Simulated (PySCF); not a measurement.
## NMR parameters of ZnBr2(py)2

ZnBr2(py)2, C10H10Br2N2Zn, point group C1.

Cartesian coordinates in Å; atom numbers follow the order of the lines, from 1:
```xyz
25

Zn    1.7386   -0.0181    1.0693
Br    1.3514   -0.0287    3.3966
Br    3.6263   -0.0276   -0.3562
N     0.5831    1.6027    0.3694
C    -0.4463    2.0583    1.0895
C    -1.2521    3.0996    0.6425
C    -0.9648    3.6864   -0.5881
C     0.1179    3.2130   -1.3254
C     0.8696    2.1634   -0.8088
H    -0.5996    1.5721    2.0591
H    -2.0858    3.4452    1.2562
H    -1.5757    4.5099   -0.9662
H     0.3857    3.6500   -2.2889
H     1.7420    1.7511   -1.3281
N     0.5600   -1.6144    0.3510
C     0.8035   -2.1232   -0.8602
C     0.0408   -3.1573   -1.3911
C    -1.0072   -3.6709   -0.6308
C    -1.2506   -3.1388    0.6336
C    -0.4365   -2.1086    1.0914
H     1.6536   -1.6842   -1.3942
H     0.2738   -3.5519   -2.3816
H    -1.6254   -4.4846   -1.0180
H    -2.0562   -3.5178    1.2648
H    -0.5560   -1.6620    2.0847
```

GIAO calculations in PySCF on the PBE0-D3(BJ)/def2-SVP structure: isolated species, non-relativistic, equivalent atoms averaged; basis pcSseg-1 (pcSseg-2 on Zn).

**Question.** Give the isotropic shieldings (ppm) with B3LYP, PBE, PBE0.

**Answer.** 
| atoms | environment | B3LYP | PBE | PBE0 |
| --- | --- | --- | --- | --- |
| Br2/Br3 | bromine bonded to Zn | 2978 | 2928 | 2999 |
| Zn1 | Zn bonded to 2 Br, 2 N | 1507 | 1429 | 1524 |
| N4/N15 | nitrogen bonded to 2 C, Zn | -45.1 | -37.4 | -36.5 |
| C5/C9/C16/C20 | carbon bonded to C, N, H | 23.0 | 27.8 | 28.5 |
| C7/C18 | carbon bonded to 2 C, H | 34.0 | 39.1 | 39.4 |
| C6/C8/C17/C19 | carbon bonded to 2 C, H | 49.3 | 51.9 | 54.9 |
| H10/H14/H21/H25 | hydrogen on a carbon bonded to C, N | 21.68 | 21.47 | 21.48 |
| H12/H23 | hydrogen on a carbon bonded to 2 C | 23.68 | 23.55 | 23.42 |
| H11/H13/H22/H24 | hydrogen on a carbon bonded to 2 C | 24.08 | 23.88 | 23.82 |
| HOMO–LUMO gap (eV) | – | 4.50 | 2.85 | 5.02 |

**Question.** And the chemical shifts, against references computed in the same way?

**Answer.** 
```csv
atoms,"nucleus, reference",B3LYP,PBE,PBE0
Br2/Br3,"79Br, HBr",-433,-376,-414
N4/N15,"15N, NH3",308.6,302.5,302.2
C5/C9/C16/C20,"13C, TMS",156.3,152.2,155.9
C7/C18,"13C, TMS",145.2,141.0,145.0
C6/C8/C17/C19,"13C, TMS",129.9,128.1,129.5
H10/H14/H21/H25,"1H, TMS",9.71,9.72,9.79
H12/H23,"1H, TMS",7.70,7.65,7.85
H11/H13/H22/H24,"1H, TMS",7.30,7.32,7.44
```

**Question.** Which part of the shielding of Br2/Br3 depends on the functional?

**Answer.** Diamagnetic: B3LYP 3127, PBE 3126, PBE0 3127 ppm; paramagnetic: B3LYP -149, PBE -198, PBE0 -128 ppm. The diamagnetic part, set mainly by inner electrons, hardly moves; the paramagnetic part goes with low-lying magnetically allowed excitations and carries the spread.

Relativistic effects, spin–orbit coupling among them, are left out; they matter for Br and for the light atoms bonded to it. Experimental scales use liquid or dissolved standards, which lie at an offset from isolated NH3 (liquid NH3: subtract about 20 ppm). Unscaled 15N shifts of sp2 nitrogen come out 20 to 40 ppm too high even then.

Wall times with 25 atoms in the input: PBE/pcSseg-1 Zn:pcSseg-2 NMR shielding, 90 s; B3LYP/pcSseg-1 Zn:pcSseg-2 NMR shielding, 92 s; PBE0/pcSseg-1 Zn:pcSseg-2 NMR shielding, 2.2 min. They ran on 2 threads of AMD EPYC 9R45. The times give a sense of scale, and aren't a controlled comparison. The hosts were shared, so the times are rough.
